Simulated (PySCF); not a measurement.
PySCF 2.14 output of an unrestricted LDA calculation on a single atom or ion in aug-cc-pVTZ-PP with one added diffuse shell each of d, f type with ECP60MDF (6s5p5d3f, 67 functions), with a scalar-relativistic core potential:

```
SCF conv_tol = 1e-09
number electrons alpha = 14  beta = 9
    P. A. M. Dirac.,  Math. Proc. Cambridge Philos. Soc. 26, 376 (1930)
    F. Bloch.,  Z. Phys. 57, 545 (1929)
    S. H. Vosko, L. Wilk, and M. Nusair.,  Can. J. Phys. 58, 1200 (1980)
cycle= 1 E= -236.449451989089  delta_E= -0.0111  |g|= 0.0373  |ddm|= 0.95
cycle= 2 E= -236.449672856071  delta_E= -0.000221  |g|= 0.0208  |ddm|= 0.0897
cycle= 3 E= -236.449781393902  delta_E= -0.000109  |g|= 0.00127  |ddm|= 0.0419
cycle= 4 E= -236.449782208135  delta_E= -8.14e-07  |g|= 5.98e-05  |ddm|= 0.00906
cycle= 5 E= -236.449782210322  delta_E= -2.19e-09  |g|= 1.05e-06  |ddm|= 0.00062
cycle= 6 E= -236.449782210323  delta_E= -1.17e-12  |g|= 3.41e-08  |ddm|= 2.2e-05
converged SCF energy = -236.449782210323  <S^2> = 8.7514346  2S+1 = 6.0004782
```

The run itself started from symmetry-adapted Hartree-Fock orbitals and held the occupation by maximum overlap, on a logarithmic radial grid, so the iterations belong to that start.

**Question.** Which element, charge and spin multiplicity is this?

**Answer.** Po⁺ (polonium, charge +1), multiplicity 6; the state was [Xe] 4f14 5d10 6s1 6p3 7s1, high-spin 6S determinant (an excited configuration).

Energies and moments cover only the electrons outside the core potential. Spin-orbit coupling, which splits the p, d and f shells strongly at this Z, is absent. Spin-orbit coupling is strong in this species (close to jj coupling), so the high-spin LS determinant is a model state, not a physical level. The outer electron is Rydberg-like, and this basis confines it to a smaller radius and binds it less than a complete one would.
